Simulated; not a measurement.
Species: the tantalum ion Ta35+. Configuration: [Kr] 4d2. Method: scalar-relativistic Kohn-Sham, PW91, spin-polarised, spherical densities, point nucleus; open shells are filled with parallel spins first (spin-orbit coupling, left out, can overturn this in heavy ions); computed with a radial shooting solver on a logarithmic mesh with Libxc functionals.

Normalised radial functions P(r) = r R(r), r in bohr:

r         3d down  4s down    4p up
0.001257   0.0001   0.1992   0.0073
0.001611   0.0001   0.2385   0.0111
0.002048   0.0002   0.2814   0.0165
0.002603   0.0005   0.3284   0.0246
0.003309   0.0009   0.3778   0.0367
0.004207   0.0017   0.4264   0.0544
0.005348   0.0033   0.4690   0.0802
0.006853   0.0064   0.4981   0.1187
0.008711   0.0121   0.5003   0.1714
0.01107    0.0227   0.4628   0.2432
0.01408    0.0423   0.3699   0.3371
0.0179     0.0775   0.2087   0.4525
0.02275    0.1390  -0.0231   0.5813
0.02892    0.2428  -0.3062   0.7025
0.03706    0.4168  -0.5949   0.7776
0.04712    0.6728  -0.7735   0.7419
0.0599     1.0286  -0.7331   0.5354
0.07614    1.4700  -0.3875   0.1260
0.0968     1.9334   0.2267  -0.4300
0.1231     2.2976   0.8727  -0.9418
0.1577     2.4091   1.1479  -1.1060
0.2005     2.1585   0.6970  -0.6612
0.2548     1.6017  -0.3743   0.3153
0.324      0.9420  -1.4647   1.3474
0.4118     0.4154  -1.8748   1.8192
0.5236     0.1274  -1.4509   1.5058
0.6709     0.0231  -0.6895   0.7819
0.8529     0.0025  -0.2021   0.2551
1.084      0.0001  -0.0322   0.0466
1.378      0.0000  -0.0024   0.0042

3d down: eigenvalue -3157.1 eV, 0 radial nodes, <r> = 0.183 bohr, 90 % of the charge inside 0.283 bohr. 4s down: eigenvalue -1797.4 eV, 3 radial nodes at r = 0.0223, 0.0893, 0.236 bohr, <r> = 0.417 bohr, 90 % of the charge inside 0.589 bohr. 4p up: eigenvalue -1646.7 eV, 2 radial nodes at r = 0.0807, 0.238 bohr, <r> = 0.429 bohr, 90 % of the charge inside 0.612 bohr.

The calculation behind this took 0.26 s of wall time on one thread (processor not recorded).
